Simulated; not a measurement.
Results of a calculation; reference values are marked as such.
Hs I, 108 electrons, occupied as [Rn] 5f14 6d6.5 7s1.5 (fractional occupations, a model configuration).

Level of theory: scalar-relativistic Kohn-Sham, PBEsol, spin-polarised, spherical densities, finite nucleus; open shells are filled with parallel spins first (spin-orbit coupling, left out, can overturn this in heavy ions); Fermi nuclear charge, rms radius 5.97 fm (estimated from 0.836 A^(1/3) + 0.57 fm) (a radial shooting solver on a logarithmic mesh with Libxc functionals).

Energy parts (eV):
total: -1156910.29
kinetic: 1485581.48
electron-nucleus: -3042823.43
Hartree: 417395.96
exchange-correlation: -17064.30

Orbitals (lengths in bohr, moments of r in powers of bohr; <r^-3> diverges for s and p1/2):
orbital  occ.  eigenvalue (eV)  <r^-3>
1s up       1        -174070.0       -
1s down     1        -174070.0       -
2s up       1        -34805.44       -
2s down     1        -34805.35       -
2p up       3        -26823.82   97400
2p down     3        -26823.74   97400
3s up       1        -9225.883       -
3s down     1        -9225.848       -
3p up       3        -7083.825   25220
3p down     3        -7083.790   25220
3d up       5        -5677.998    2337
3d down     5        -5677.937    2337
4s up       1        -2573.294       -
4s down     1        -2573.222       -
4p up       3        -1878.911    7197
4p down     3        -1878.843    7197
4d up       5        -1343.521   625.4
4d down     5        -1343.441   625.4
4f up       7        -831.0233   146.4
4f down     7        -830.9480   146.4
5s up       1        -637.0565       -
5s down     1        -636.8895       -
5p up       3        -408.4526    1994
5p down     3        -408.3037    1993
5d up       5        -217.3028   150.2
5d down     5        -217.1489   150.2
6s up       1        -104.1893       -
6s down     1        -103.4506       -
6p up       3         -47.0880   349.0
6p down     3         -45.6508   357.1
5f up       7         -42.2248   23.31
5f down     7         -41.8611   23.46
7s up       1          -8.1922       -
7s down   0.5          -6.3907       -
6d up       5          -5.5761   11.85
6d down   1.5          -3.5621   11.70

The highest occupied level is 6d down at -3.562 eV. The density falls to 0.001 e/bohr^3 at r = 4.59 bohr.

Run time: the calculation behind this took 0.35 s (wall time) on one thread (processor not recorded).
